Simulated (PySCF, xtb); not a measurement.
Isomers of CH8Si3. Isolated molecules, 0 K electronic values unless said otherwise. One relaxed conformer stands for each flexible species; it need not be the lowest. Strings in code marks are SMILES.

Quantity: electronic energy of isomers of CH8Si3 relative to `C1[SiH2][SiH2][SiH2]1`, in eV.

Level 1: PBE0-D3(BJ)/def2-TZVP (PySCF)
Level 2: GFN2-xTB (xtb)

```csv
species,level 2
`C=[Si]([SiH3])[SiH3]`,0.69
`C/[SiH]=[SiH]\[SiH3]`,0.67
`C[Si](=[SiH2])[SiH3]`,0.69
`[SiH3]/C=[SiH]\[SiH3]`,0.352
`[SiH2]=C[SiH2][SiH3]` (Si–C–Si–Si torsion 0°),0.49
```

### Question
What does level 1 give for each, and how far do the other levels lie from it on average?

### Answer

- `C=[Si]([SiH3])[SiH3]`: 1.37
- `C/[SiH]=[SiH]\[SiH3]`: 1.09
- `C[Si](=[SiH2])[SiH3]`: 1.13
- `[SiH3]/C=[SiH]\[SiH3]`: 1.37
- `[SiH2]=C[SiH2][SiH3]` (Si–C–Si–Si torsion 0°): 1.47
Mean absolute difference from level 1, which has limits of its own, over these rows (drawn at random from the members that have all these levels): level 2 0.71 eV.
